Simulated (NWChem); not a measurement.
```tsv
	SMILES	formula	geometry optimised at
A	[GaH]([I])[I]	GaHI2	PBE0/def2-SVP
B	[SnH]([SH])([SH])[SH]	SnH4S3	PBE0/def2-SVP
C	[CH3][GaH][F]	CH4FGa	PBE0/def2-SVP
D	[N+](C)#[C-]->[Au][OH]	C2H4AuNO	PBE0/def2-SVP
```

Question: Rank by dipole moment, lowest first, as NWChem gives it at revPBE/def2-SVP; def2 core potentials past Kr. Flexible species stand in one conformer each, which need not be the lowest.

Answer: B (0.55 D), A (0.84 D), C (2.39 D), D (7.11 D)
